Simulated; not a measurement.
Reactions of CH7BFNSi (`BC[SiH](N)F`).

Program: an electronic-structure code. Geometries: PBE0-D4/def2-TZVP. ΔE: electronic, gas phase. CCSD(T)/CBS adds triple-zeta CCSD(T) − MP2 to the extrapolated MP2 energy (def2 sets, frozen cores). This one scheme is used for every species. Functionals use def2-TZVPP. Open shells (•) are unrestricted, without spin–orbit coupling. One conformer a species, not always the lowest.

```csv
reaction,CCSD(T)/CBS(def2) (eV)
`BC[SiH](N)F` + `N[SiH](S)Cl` → `N[Si@H](F)S[Si@@H](N)Cl` + `BC`,-0.48
`BC[SiH](N)F` + `O[SiH3]` → `BCO[SiH3]` + `N[SiH2]F`,?
`BC[SiH](N)F` → `BC` + `N[Si]F`,1.62
`BC[SiH](N)F` + NH₃ → `NC[SiH](N)F` + BH₃,1.23
`BC[SiH](N)F` + `N[SiH](N)O` → `N[Si@H](O)N[Si@@H](N)F` + `BC`,?
`BC[SiH](N)F` + H₂ → `BC[SiH2]F` + NH₃,0.56
`BC[SiH](N)F` + `N[SiH](O)O` → `N[Si@H](F)O[Si@@H](N)O` + `BC`,-1.22
`BC[SiH](N)F` + HCl → `N[SiH](F)CCl` + BH₃,?
`BC[SiH](N)F` + `B[NH][AlH2]` → `BC[N](B)[AlH2]` + `N[SiH2]F`,1.11
`BC[SiH](N)F` → `[BH2]`• + `[CH2][SiH](N)F`•,4.82
```

Task: Fill in the missing values. (An estimate is asked.)

Result: the program gave: `BC[SiH](N)F` + `O[SiH3]` → `BCO[SiH3]` + `N[SiH2]F`: +1.28 eV; `BC[SiH](N)F` + `N[SiH](N)O` → `N[Si@H](O)N[Si@@H](N)F` + `BC`: -0.69 eV; `BC[SiH](N)F` + HCl → `N[SiH](F)CCl` + BH₃: +1.07 eV.

Largest T1 diagnostic: 0.014, for `N[Si]F`.

Wall-clock times of runs on species here (2 to 15 atoms): PBE0-D4/def2-TZVPP single point (23 runs), 0.05 to 12 s each on 2 to 4 threads, plus one NVIDIA H100 GPU for 3 of the runs; PBE0-D4/def2-TZVP vibrational analysis (19 runs), 0.15 s to 3.4 min each on 2 to 4 threads. They ran on various AMD EPYC, Arm Neoverse and Intel Xeon processors (where recorded). Some hosts and some GPUs were shared, and the program was a development build.
